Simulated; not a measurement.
The boron ion B3+, 2 electrons, occupied as [He].

All-electron calculation, non-relativistic Kohn-Sham, exchange-only B88, spin-polarised, spherical densities, point nucleus. Program: a radial shooting solver on a logarithmic mesh with Libxc functionals.

Energy parts (eV):
part                 energy
total              -597.835
kinetic             597.835
electron-nucleus  -1274.759
Hartree             157.377
exchange            -78.286

Orbitals (lengths in bohr, moments of r in powers of bohr; r(max) is where P^2 peaks):
\begin{tabular}{lrrr}
orbital & occ. & eigenvalue (eV) & r(max) \\ \hline
1s & 2 & -230.6683 & 0.2096 \\
\end{tabular}

The highest occupied level is 1s at -230.67 eV. Summed over all electrons, <r^2> = 0.2883 bohr^2, which gives a Langevin (diamagnetic) susceptibility term of -0.228 x 10^-6 cm^3/mol. The electron density at the nucleus is 70.3 e/bohr^3.

The calculation behind this took 0.07 s on one thread of AMD EPYC 7R43. The host was shared with other jobs, which can slow a run.
